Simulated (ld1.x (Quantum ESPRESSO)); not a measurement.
## Fm: RRKJ pseudisation with PBEsol, scalar-relativistic reference atom.

ld1.x (Quantum ESPRESSO) 7.5 input, shortened:

```
&input
   title='Fm', zed=100., rel=1, dft='PBESOL', iswitch=3,
   config='[Rn] 5f11 6d0 7s0 7p0'
 /
 &inputp
   pseudotype=2, tm=.false., rho0=0.005, lloc=2,
   nlcc=.true., new_core_ps=.true., rcore=0.85
 /
3
6S  1  0   2.00   0.00  1.65  1.65  0.0
6P  2  1   6.00   0.00  2.30  2.30  0.0
6D  3  2   0.00   0.00  2.10  2.10  0.0
 &test
   configts(1)='6s2 6p6 6d0 7s0 7p0'
 /
```

All-electron outer shells of the reference configuration (PBEsol, scalar-relativistic, ld1.x):

| shell | level (eV) | outermost node (bohr) | outermost maximum (bohr) |
| --- | --- | --- | --- |
| 6s | -89.66 | 0.66 | 1.13 |
| 6p | -53.14 | 0.76 | 1.38 |
| 5f | -34.87 | 0.37 | 0.82 |
| 7s | -24.42 | 1.46 | 2.67 |
| 6d | -23.49 | 0.90 | 1.93 |
| 7p | -16.97 | 1.83 | 3.43 |

Question: Does the generator finish with these settings?

Answer: Yes, a potential is produced.

Question: Estimate the cutoffs (Ry, on a coarse ladder) from which the occupation-weighted sum of valence levels, in a spherical-Bessel basis at the reference potential, stays within 10 and 1 mRy of its value at 400 Ry.

Answer: 55 Ry and 70 Ry.

Question: Does the potential have ghost states?

Answer: No extra level below or beside the all-electron valence levels (s, p, d, f tested).

Question: Which valence shell sets the plane-wave cutoff?

Answer: 6s: its level needs 70 Ry to come within 1 mRy, against 25 Ry for 6p.

Question: Tests: 6s2 6p6 6d1 7s2 7p0; 6s2 6p6 6d1 7s1 7p0; 6s2 6p6 6d1 7s0 7p0; 6s2 6p5 6d1 7s2 7p0; 6s2 6p6 6d0 7s2 7p1; 6s2 6p6 6d1 7s1 7p1; 6s2 6p6 6d1 7s1.5 7p0. Which has the largest error in its energy relative to the reference configuration, and how large is it?

Answer: 6s2 6p5 6d1 7s2 7p0, with +1013 meV (all-electron minus pseudo) on -7.00 eV.

Time and hardware: the run behind this took 3 s of wall time on one thread (processor not recorded).
